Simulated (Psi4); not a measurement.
F6Ga2, singlet, geometry from GFN2-xTB (such geometries of metal compounds can be far from the true shape); PBE/STO-3G run with Psi4 1.11.

Here is a job for Psi4.
```
memory 2 GB

molecule {
0 1
  Ga    1.49344087   -0.01219312    0.00487667
  Ga   -1.49344087    0.01219312   -0.00487667
  F     0.00997629    1.22366173    0.00435718
  F     2.24652535   -0.02381665    1.54492966
  F     2.25665567   -0.01294933   -1.53022501
  F    -0.00997629   -1.22366173   -0.00435718
  F    -2.25665567    0.01294933    1.53022501
  F    -2.24652535    0.02381665   -1.54492966
}

set basis sto-3g
set scf_type pk
set puream true
set d_convergence 1e-8
set dft_radial_points 99
set dft_spherical_points 590

energy('pbe')
print_variables()
```

Problem. Predict the main parts of the log of this Psi4 run.

Solution. 
```
   => Loading Basis Set <=

    Name: STO-3G
    Role: ORBITAL
    Keyword: BASIS

         ---------------------------------------------------------
                                   SCF
               by Justin Turney, Rob Parrish, Andy Simmonett
                          and Daniel G. A. Smith
                              RKS Reference
         ---------------------------------------------------------

  ==> Geometry <==

    Molecular point group: ci
    Full point group: Ci

    Geometry (in Angstrom), charge = 0, multiplicity = 1:

       Center              X                  Y                   Z               Mass
    ------------   -----------------  -----------------  -----------------  -----------------
         GA           1.493440870000    -0.012193120000     0.004876670000    68.925573500000
         GA          -1.493440870000     0.012193120000    -0.004876670000    68.925573500000
         F            0.009976290000     1.223661730000     0.004357180000    18.998403162730
         F            2.246525350000    -0.023816650000     1.544929660000    18.998403162730
         F            2.256655670000    -0.012949330000    -1.530225010000    18.998403162730
         F           -0.009976290000    -1.223661730000    -0.004357180000    18.998403162730
         F           -2.256655670000     0.012949330000     1.530225010000    18.998403162730
         F           -2.246525350000     0.023816650000    -1.544929660000    18.998403162730

  Running in ci symmetry.

  Rotational constants: A =      0.07126  B =      0.02249  C =      0.01932 [cm^-1]
  Rotational constants: A =   2136.34015  B =    674.13284  C =    579.27223 [MHz]
  Nuclear repulsion = 1161.349858978645898

  Charge       = 0
  Multiplicity = 1
  Electrons    = 116
  Nalpha       = 58
  Nbeta        = 58

  ==> Algorithm <==

  SCF Algorithm Type is PK.
  DIIS enabled.
  MOM disabled.
  Fractional occupation disabled.
  Guess Type is SAD.
  Energy threshold   = 1.00e-06
  Density threshold  = 1.00e-08
  Integral threshold = 1.00e-12

  ==> Primary Basis <==

  Basis Set: STO-3G
    Blend: STO-3G
    Number of shells: 34
    Number of basis functions: 66
    Number of Cartesian functions: 68
    Spherical Harmonics?: true
    Max angular momentum: 2

  ==> DFT Potential <==

   => LibXC <=

    Version 7.1.2
    S. Lehtola, C. Steigemann, M. J. T. Oliveira, and M. A. L. Marques,  SoftwareX 7, 1–5 (2018) (10.1016/j.softx.2017.11.002)

   => Composite Functional: PBE <=

    PBE GGA Exchange-Correlation Functional

    J.P. Perdew et. al., Phys. Rev. Lett., 77(18), 3865-3868, 1996

    Deriv               =              1
    GGA                 =           TRUE
    Meta                =          FALSE

    Exchange Hybrid     =          FALSE
    MP2 Hybrid          =          FALSE

   => Exchange Functionals <=

    1.0000     XC_GGA_X_PBE

   => Correlation Functionals <=

    1.0000     XC_GGA_C_PBE

   => LibXC Density Thresholds  <==

    XC_GGA_C_PBE:  1.00E-12
    XC_GGA_X_PBE:  1.00E-15

   => Molecular Quadrature <=

    Radial Scheme          =       TREUTLER
    Pruning Scheme         =           NONE
    Nuclear Scheme         =       TREUTLER

    Blocking Scheme        =         OCTREE
    BS radius alpha        =              1
    Pruning alpha          =              1
    Radial Points          =             99
    Spherical Points       =            590
    Total Points           =         435871
    Total Blocks           =           3229
    Max Points             =            256
    Max Functions          =             55
    Weights Tolerance      =       1.00E-15

  ==> Integral Setup <==

  Using in-core PK algorithm.
   Calculation information:
      Number of atoms:                   8
      Number of AO shells:              34
      Number of primitives:            102
      Number of atomic orbitals:        68
      Number of basis functions:        66

      Integral cutoff                 1.00e-12
[...]
   @RKS iter   3: -4393.27341373050331   -4.74073e+01   1.12920e-02 DIIS/ADIIS
   @RKS iter   4: -4393.09218101863189    1.81233e-01   1.64628e-02 DIIS/ADIIS
   @RKS iter   5: -4392.78182940522129    3.10352e-01   2.17246e-02 DIIS/ADIIS
   @RKS iter   6: -4392.96474072131150   -1.82911e-01   1.79222e-02 DIIS/ADIIS
   @RKS iter   7: -4392.94786091809601    1.68798e-02   1.81443e-02 DIIS/ADIIS
   @RKS iter   8: -4392.92124267542476    2.66182e-02   1.84296e-02 DIIS/ADIIS
   @RKS iter   9: -4392.94597539482857   -2.47327e-02   1.80935e-02 DIIS/ADIIS
   @RKS iter  10: -4392.94451769275474    1.45770e-03   1.81534e-02 DIIS/ADIIS
   @RKS iter  11: -4392.95314111041807   -8.62342e-03   1.79899e-02 DIIS/ADIIS
   @RKS iter  12: -4392.92678144302317    2.63597e-02   1.83010e-02 DIIS/ADIIS
   @RKS iter  13: -4352.05434925776171    4.08724e+01   1.26613e-01 ADIIS
   @RKS iter  14: -4385.96387610448528   -3.39095e+01   6.85345e-02 DIIS/ADIIS
   @RKS iter  15: -4392.93429108210330   -6.97041e+00   2.27313e-02 DIIS/ADIIS
   @RKS iter  16: -4393.32452402312629   -3.90233e-01   1.69053e-02 DIIS/ADIIS
   @RKS iter  17: -4393.73086450833307   -4.06340e-01   8.26623e-04 DIIS/ADIIS
   @RKS iter  18: -4393.72783584525860    3.02866e-03   1.72074e-03 DIIS/ADIIS
   @RKS iter  19: -4393.73292745866911   -5.09161e-03   3.01629e-04 DIIS/ADIIS
   @RKS iter  20: -4393.73306284344562   -1.35385e-04   1.20421e-04 DIIS/ADIIS
   @RKS iter  21: -4393.73308785874542   -2.50153e-05   5.36635e-05 DIIS
   @RKS iter  22: -4393.73309091165993   -3.05291e-06   3.29805e-05 DIIS
   @RKS iter  23: -4393.73309274375970   -1.83210e-06   2.39240e-06 DIIS
   @RKS iter  24: -4393.73309275624888   -1.24892e-08   7.27694e-07 DIIS
   @RKS iter  25: -4393.73309275740939   -1.16052e-09   1.44531e-07 DIIS
   @RKS iter  26: -4393.73309275746306   -5.36602e-11   1.63572e-08 DIIS
   @RKS iter  27: -4393.73309275746578   -2.72848e-12   4.10329e-10 DIIS
  Energy and wave function converged.

  ==> Post-Iterations <==

   Electrons on quadrature grid:
      Ntotal   =  116.0000168435 ; deviation = 1.684e-05

    Orbital Energies [Eh]
    ---------------------

    Doubly Occupied:

[...]
      29Ag     0.012657

    Virtual:

[...]
    Final Occupation by Irrep:
             Ag    Au
    DOCC [    29,   29 ]
    NA   [    29,   29 ]
    NB   [    29,   29 ]

  @RKS Final Energy: -4393.73309275746578

   => Energetics <=

    Nuclear Repulsion Energy =           1161.3498589786458979
    One-Electron Energy =               -8470.9985151655200752
    Two-Electron Energy =                3128.7580280400620723
    DFT Exchange-Correlation Energy =    -212.8424646106539910
    Empirical Dispersion Energy =           0.0000000000000000
    VV10 Nonlocal Energy =                  0.0000000000000000
    Total Energy =                      -4393.7330927574657835

Computation Completed

Properties will be evaluated at   0.000000,   0.000000,   0.000000 [a0]

Properties computed using the SCF density matrix

 Multipole Moments:

 ------------------------------------------------------------------------------------
     Multipole            Electronic (a.u.)      Nuclear  (a.u.)        Total (a.u.)
 ------------------------------------------------------------------------------------

 L = 1.  Multiply by 2.5417464519 to convert [e a0] to [Debye]
 Dipole X            :          0.0000000           -0.0000000           -0.0000000
 Dipole Y            :          0.0000000           -0.0000000           -0.0000000
 Dipole Z            :          0.0000000            0.0000000            0.0000000
 Magnitude           :                                                    0.0000000

 ------------------------------------------------------------------------------------

  Variable Map:
  ----------------------------------------------------------------------------
[...]
  Array Variable Map:
  ----------------------------------------------------------------------------
[...]
[...]
```
